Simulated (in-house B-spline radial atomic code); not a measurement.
Ionisation energies along the 29-electron series, configuration [Ar] 3d10 4s1, as differences of self-consistent energies. Dirac energy differences include first-order Breit, QED and recoil terms. NIST's values go from ground level to ground level; the uncertainty of those that are theory runs from under 0.1 % in few-electron ions to several per cent in heavy many-electron ones. Computed with a B-spline radial code for spherical atoms: Dirac-Hartree-Fock, average of the configuration, finite nuclei.

| ion | configuration after | ionisation energy (eV) | IE/(q+1)² (eV) | -ε less Coulomb ΔSCF (eV) | Breit and QED recoil part (eV) | tabulated value (eV) | tabulated kind | computed minus tabulated (eV) |
| --- | --- | --- | --- | --- | --- | --- | --- | --- |
| Po55+ | [Ar] 3d10 | 3523.9 | 1.1237 | 0.24235 | -5.7084 | 3524.2 | semi-empirical | 0 |
| At56+ | [Ar] 3d10 | ? | ? | ? | ? | ? | semi-empirical | ? |
| Rn57+ | [Ar] 3d10 | ? | ? | ? | ? | ? | semi-empirical | ? |
| Fr58+ | [Ar] 3d10 | 3906.0 | 1.1221 | 0.25316 | -6.6542 | 3907 | semi-empirical | -1 |
| Ra59+ | [Ar] 3d10 | 4038.7 | 1.1219 | 0.25698 | -6.9955 | 4040 | semi-empirical | -1 |
| Ac60+ | [Ar] 3d10 | 4174.2 | 1.1218 | 0.26092 | -7.3516 | 4175 | semi-empirical | -1 |
| Th61+ | [Ar] 3d10 | 4312.5 | 1.1219 | 0.26495 | -7.7191 | 4313 | semi-empirical | -1 |
| Pa62+ | [Ar] 3d10 | 4453.6 | 1.1221 | 0.26915 | -8.1047 | 4454 | semi-empirical | 0 |
| U63+ | [Ar] 3d10 | 4597.5 | 1.1224 | 0.27342 | -8.5004 | 4598 | semi-empirical | 0 |
| Np64+ | [Ar] 3d10 | 4744.5 | 1.123 | 0.2779 | -8.9175 | 4744 | tabulated theory | 1 |
| Pu65+ | [Ar] 3d10 | 4894.3 | 1.1236 | 0.28245 | -9.3442 | 4890 | tabulated theory | 4 |
| Am66+ | [Ar] 3d10 | ? | ? | ? | ? | ? | tabulated theory | ? |
| Cm67+ | [Ar] 3d10 | 5203.4 | 1.1253 | 0.29213 | -10.257 | 5200 | tabulated theory | 3 |
| Bk68+ | [Ar] 3d10 | 5362.7 | 1.1264 | 0.29721 | -10.739 | 5360 | tabulated theory | 3 |

**Question.** Fill in the row of At56+.

**Answer.** ionisation energy (eV): 3648.7; IE/(q+1)² (eV): 1.123; -ε less Coulomb ΔSCF (eV): 0.24586; Breit and QED recoil part (eV): -6.012; tabulated value (eV): 3649; computed minus tabulated (eV): 0.

**Question.** Fill in the row of Rn57+.

**Answer.** ionisation energy (eV): 3776.0; IE/(q+1)² (eV): 1.1225; -ε less Coulomb ΔSCF (eV): 0.24945; Breit and QED recoil part (eV): -6.3258; tabulated value (eV): 3777; computed minus tabulated (eV): -1.

**Question.** Fill in the row of Am66+.

**Answer.** ionisation energy (eV): 5047.3; IE/(q+1)² (eV): 1.1244; -ε less Coulomb ΔSCF (eV): 0.28719; Breit and QED recoil part (eV): -9.7909; tabulated value (eV): 5050; computed minus tabulated (eV): -3.

**Question.** How far is this level of theory from the measured and semi-empirical values?

**Answer.** Over those 9 rows the differences run from -1.26 to -0.284 eV (mean absolute value 0.67 eV). The calculation leaves out correlation and, in open shells, the multiplet splittings that an average leaves out.

Timing: 28 timed runs behind this took 0.35 to 1 s of wall time each (median 0.57 s), on one thread (processor not recorded).
